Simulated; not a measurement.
C4H8O2Si, SMILES `C#C[SiH](OC)OC`. The species carries charge 0 and has multiplicity 1. Geometry: relaxed with PBE0-D4/def2-TZVP. It is one conformer, not always the lowest.

```xyz
15

C     2.555    0.924   -0.133
C     1.349    0.889   -0.086
Si   -0.482    0.844    0.000
O    -0.910   -0.362    1.010
C    -0.338   -0.635    2.267
O    -1.124    0.558   -1.462
C    -0.829   -0.573   -2.253
H     3.620    0.960   -0.179
H    -0.995    2.158    0.435
H    -0.696   -1.610    2.600
H    -0.634    0.115    3.008
H     0.756   -0.661    2.213
H    -1.200   -1.488   -1.782
H    -1.322   -0.448   -3.218
H     0.249   -0.671   -2.419
```

(1) What is the dipole moment at B3LYP/def2-TZVPP? (Estimate.)

(2) And with PBE, r2SCAN, ωB97M-V? (An estimate is asked.)

(3) Give the Mulliken charges with B3LYP, ωB97M-V, r2SCAN in def2-TZVPP. (Estimate.)

Results:

(1) The program gave: 1.98 D, with components (1.61, -0.99, 0.58) D in this frame, pointing from negative to positive charge.

(2) The program gave: PBE 1.87 D, r2SCAN 1.96 D, ωB97M-V 2.02 D.

(3) The program gave:
```
atom  B3LYP  ωB97M-V  r2SCAN
  C1  -0.01    -0.06   -0.11
  C2  -0.42    -0.39   -0.33
 Si3   0.65     0.63    0.67
  O4  -0.37    -0.36   -0.37
  C5  -0.12    -0.18    0.00
  O6  -0.37    -0.36   -0.37
  C7  -0.13    -0.18    0.00
  H8   0.25     0.23    0.22
  H9  -0.10    -0.04   -0.10
 H10   0.11     0.12    0.06
 H11   0.10     0.11    0.06
 H12   0.10     0.11    0.06
 H13   0.11     0.12    0.07
 H14   0.11     0.13    0.07
 H15   0.10     0.11    0.06
```

B3LYP here is the variant with VWN-RPA as its local correlation; programs differ in this.

Wall times of runs on this molecule (15 atoms): PBE0-D4/def2-TZVPP single point, 3.6 s; wB97M-V/def2-TZVPP single point, 4.5 s; PBE0-D4/def2-TZVP relaxation, 25 s. They ran on one NVIDIA H100 GPU, with 2 threads of AMD EPYC 7R13. The hosts and some GPUs were shared, and the program was a development build.
